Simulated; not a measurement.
C3H10FInSi, SMILES `CC(F)[SiH2][CH2][InH2]`. Charge 0, multiplicity 1. In takes the def2 core potential.

```xyz
16

C    -1.125    1.655    0.227
C    -1.116    0.217    0.669
F    -0.064    0.068    1.644
Si   -0.740   -1.062   -0.705
C     1.040   -0.877   -1.156
In    2.173   -0.420    0.658
H    -1.240    2.330    1.078
H    -1.965    1.816   -0.454
H    -0.206    1.920   -0.302
H    -2.028   -0.027    1.220
H    -1.013   -2.409   -0.136
H    -1.731   -0.796   -1.789
H     1.194   -0.073   -1.879
H     1.416   -1.809   -1.587
H     2.802    1.181    0.802
H     2.602   -1.714    1.711
```

(1) List the harmonic frequencies (cm⁻¹, unscaled) at PBE0-D4/def2-TZVP. (Estimate.)

(2) Is this a minimum?

(3) Give the ideal-gas thermochemistry at 298.15 K and 1 bar (rigid rotor, harmonic oscillator; point group C1, symmetry number 1).

## Answers

(1) Computed: 51, 97, 132, 182, 223, 243, 279, 335, 347, 434, 454, 514, 562, 599, 617, 654, 709, 749, 829, 858, 922, 946, 965, 984, 1047, 1140, 1269, 1327, 1389, 1402, 1470, 1493, 1806, 1819, 2187, 2216, 3048, 3078, 3082, 3126, 3131, 3141.

(2) Yes, all 42 modes are real.

(3) Zero-point energy 298.2 kJ/mol; H(298) − E = 326.6 kJ/mol; entropy 410.3 J/(mol·K), of which translation 175.4, rotation 122.8, vibration 112.2; G(298) − E = 204.2 kJ/mol. Modes under 100 cm⁻¹ are hindered rotations or soft bends, so the harmonic entropy is rough.

Wall times of runs on this molecule (16 atoms): PBE0-D4/def2-TZVP relaxation, 28 s; PBE0-D4/def2-TZVP vibrational analysis, 1.9 min. They ran on one NVIDIA H100 GPU, with 2 threads of AMD EPYC 7R13. The hosts and some GPUs were shared, so the times are rough. The program was a development build.
